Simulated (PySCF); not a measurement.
Stepwise substitution at one centre (Ge Cl-OCH3). Isolated molecules, 0 K electronic values unless said otherwise. One relaxed conformer stands for each flexible species; it need not be the lowest. Strings in code marks are SMILES.

Computed with B3LYP-D3(BJ)/def2-TZVP // PBE0-D3(BJ)/def2-SVP in PySCF 2.14.0. B3LYP has the VWN-RPA correlation part, as in Gaussian. Excitations are Tamm–Dancoff values on a coarser integration grid. The basis has no diffuse functions, so Rydberg states are missing or too high.

```json
[
 {"species": "0 of 4 Cl replaced by OCH3 (`[Ge]([Cl])([Cl])([Cl])[Cl]`)", "S1–T1 gap (TDA) (eV)": "–", "S1 oscillator strength": "0.000"},
 {"species": "1 of 4 Cl replaced by OCH3 (`C[O][Ge]([Cl])([Cl])[Cl]`)", "S1–T1 gap (TDA) (eV)": "0.30", "S1 oscillator strength": "…"},
 {"species": "2 of 4 Cl replaced by OCH3 (`C[O][Ge]([Cl])([Cl])[O]C` (C–O–Ge–Cl torsion 58°, Cl–Ge–O–C torsion 58°))", "S1–T1 gap (TDA) (eV)": "0.33", "S1 oscillator strength": "0.006"},
 {"species": "3 of 4 Cl replaced by OCH3 (`C[O][Ge]([Cl])([O]C)[O]C`)", "S1–T1 gap (TDA) (eV)": "0.37", "S1 oscillator strength": "0.006"}
]
```

Complete the blanks.


- 1 of 4 Cl replaced by OCH3 (`C[O][Ge]([Cl])([Cl])[Cl]`), S1 oscillator strength: 0.005
